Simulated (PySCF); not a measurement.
Order these species by their calculated properties.

Each SMILES stands for a single optimised conformer of the isolated species, non-relativistic unless stated. Electronic properties by PySCF.

The conformers computed, where there is a choice (atom-mapped SMILES and torsion angles):
- `[CH:1](=[CH:2]\[C@H:3]1[CH2:4][NH:5]1)/[CH:6]1[CH2:7][CH2:8]1`: C1–C2–C3–C4 142°, C2–C1–C6–C7 146°
- `[F:1][SiH2:2][S:3][CH2:4][CH:5]([F:6])[F:7]`: F1–Si2–S3–C4 -159°, Si2–S3–C4–C5 -73°, S3–C4–C5–F6 73°
- `[CH:1]#[C:2][CH2:3][C@@H:4]([CH2:5][F:6])[O:7][CH3:8]`: C2–C3–C4–C5 67°, C3–C4–C5–F6 -156°, C3–C4–O7–C8 168°
- `[CH2:1]=[CH:2][CH2:3][C:4](=[CH2:5])/[CH:6]=[N:7]/[CH3:8]`: C1–C2–C3–C4 116°, C2–C3–C4–C5 -98°, C3–C4–C6–N7 4°
- `[CH3:1][CH2:2][C:3]1([C:4](=[O:5])[F:6])[CH2:7][CH2:8]1`: C1–C2–C3–C4 70°, C2–C3–C4–O5 4°
- `[F:1][CH2:2][c:3]1[cH:4][cH:5][o:6][n:7]1`: F1–C2–C3–C4 -19°

The conformers of `O=C(F)C1CCCC1`, `N#CC1CCCCC1`, `[H]/N=C\[C@]12CC[C@H](C1)C2` and `FC[C@@H]1CC[C@@H]2O[C@H]12` aren't listed.

Task: Rank by lowest singlet excitation, highest first (TDDFT PBE0/def2-SVPD at GFN2-xTB geometries).
A. `C=CCC(=C)/C=N/C`
B. `F[SiH2]SCC(F)F`
C. `O=C(F)C1CCCC1`
D. `N#CC1CCCCC1`
E. `C(=C\[C@H]1CN1)/C1CC1`
F. `FC[C@@H]1CC[C@@H]2O[C@H]12`
G. `C#CC[C@@H](CF)OC`
H. `[H]/N=C\[C@]12CC[C@H](C1)C2`

Result: D (7.76 eV), F (7.46 eV), G (6.75 eV), E (6.18 eV), C (6.06 eV), B (5.44 eV), H (5.16 eV), A (4.42 eV).

Task: By how much do the two ends of that ranking differ?

Result: By 3.34 eV, between `N#CC1CCCCC1` and `C=CCC(=C)/C=N/C`.

Task: Rank by static isotropic polarisability, highest first (PBE0/def2-SVPD at GFN2-xTB geometries).
A. `C#CC[C@@H](CF)OC`
B. `N#CC1CCCCC1`
C. `C(=C\[C@H]1CN1)/C1CC1`
D. `O=C(F)C1CCCC1`
E. `[C@]12(C[C@H](CC2)C1)/C=N\[H]`
F. `FS(F)(F)F`
G. `F[SiH2]SCC(F)F`
H. `C/N=C/C(CC=C)=C`

Result: H (97.8 au), C (93.1 au), E (82.9 au), B (80.7 au), A (75.9 au), G (71.6 au), D (69.8 au), F (30.1 au).

Task: Rank by HOMO–LUMO gap, lowest first (PBE0/def2-SVPD at GFN2-xTB geometries).
A. `FC[C@@H]1CC[C@@H]2O[C@H]12`
B. `S(CC(F)F)[SiH2]F`
C. `FS(F)(F)F`
D. `C=CCC(=C)/C=N/C`
E. `[H]/N=C\[C@]12CC[C@H](C1)C2`
F. `CCC1(C(=O)F)CC1`

Result: D (5.93 eV), B (6.97 eV), E (7.16 eV), C (7.33 eV), F (8.19 eV), A (8.53 eV).

Task: By how much do the two ends of that ranking differ?

Result: By 2.60 eV, between `FC[C@@H]1CC[C@@H]2O[C@H]12` and `C=CCC(=C)/C=N/C`.

Task: Rank by smallest rotational constant, highest first (GFN2-xTB).
A. `C(=N\C)/C(CC=C)=C`
B. `CCC1(C(=O)F)CC1`
C. `S(F)(F)(F)F`
D. `F[SiH2]SCC(F)F`
E. `FCc1ccon1`

Result: C (3.028 GHz), E (1.559 GHz), B (1.356 GHz), A (0.973 GHz), D (0.755 GHz).

Task: Give the two extremes of that set in cm⁻¹.

Result: `F[SiH2]SCC(F)F`: 0.0252 cm⁻¹; `FS(F)(F)F`: 0.1010 cm⁻¹.

Task: Rank by electronic spatial extent ⟨r²⟩ about the centre of nuclear charge, lowest first (PBE0/def2-SVPD at GFN2-xTB geometries).
A. `C#CC[C@@H](CF)OC`
B. `C(C=C)C(/C=N/C)=C`
C. `F[SiH2]SCC(F)F`
D. `C(=C\[C@H]1CN1)/C1CC1`

Result: A (1169 bohr²), B (1259 bohr²), C (1355 bohr²), D (1550 bohr²).

Task: Rank by dipole moment, lowest first (PBE0/def2-SVPD at GFN2-xTB geometries).
A. `C#CC[C@@H](CF)OC`
B. `C=CCC(=C)/C=N/C`
C. `F[SiH2]SCC(F)F`
D. `CCC1(C(=O)F)CC1`
E. `FS(F)(F)F`

Result: A (0.60 D), E (0.84 D), C (1.23 D), B (1.39 D), D (3.52 D).

Task: By how much do the two ends of that ranking differ?

Result: By 2.92 D, between `CCC1(C(=O)F)CC1` and `C#CC[C@@H](CF)OC`.

Time and hardware: 11 timed runs behind this (inputs of 5 to 19 atoms) took 8.5 s to 2.2 min of wall time each (median 50 s), on one thread of various AMD EPYC, Arm Neoverse and Intel Xeon processors (where recorded). Some hosts were shared, so the times are rough.
